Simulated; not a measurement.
The numbers below are computed, except where a source is named.
Species: Ca+. Configuration: [Ar] 4s1 (the NIST ground configuration). Code: a radial shooting solver on a logarithmic mesh with Libxc functionals. Model: non-relativistic Kohn-Sham, PBE, spin-polarised, spherical densities, point nucleus; open shells are filled with parallel spins first.

Normalised radial functions P(r) = r R(r), r in bohr:

```
   r/bohr * 3s up, o 4s up, + 3d up (the largest magnitude, 1.02, reaches the edge; | marks zero, & curves that meet)
 0.003276                             &*
   0.0043                             +o*
 0.005599                             +o*
 0.007349                             +o *
 0.009569                             +o  *
  0.01256                             +o   *
  0.01636                             + o   *
  0.02147                             + o    *
  0.02795                             + o    *
  0.03669                             + o     *
  0.04778                             + o     *
  0.06271                             + o   *
  0.08166                             +o *
   0.1072                            *o+
   0.1396                       *   o |+
   0.1832                  *      o   | +
   0.2385               *         o   |  +
   0.3131                 *       o   |    +
   0.4077                         *  o|       +
   0.5351                             |  o    *  +
   0.6968                             |     o       +     *
   0.9146                             |      o         +         *
    1.191                             |   o             +       *
    1.563                          o  |                +*
    2.036                   o         |         *    +
    2.672              o              |  *        +
    3.479             o               |*       +
    4.567                 o           *    +
    5.946                       o     * +
    7.805                           o *+
    10.16                             &
```

3s up: eigenvalue -53.575 eV, 2 radial nodes at r = 0.102, 0.454 bohr, <r> = 1.16 bohr, 90 % of the charge inside 1.74 bohr. 4s up: eigenvalue -9.303 eV, 3 radial nodes at r = 0.102, 0.442, 1.43 bohr, <r> = 3.59 bohr, 90 % of the charge inside 5.27 bohr. 3d up (empty): eigenvalue -8.617 eV, 0 radial nodes, <r> = 1.99 bohr, 90 % of the charge inside 3.50 bohr.

Run time: the calculation behind this took 0.19 s of wall time on one thread (processor not recorded).
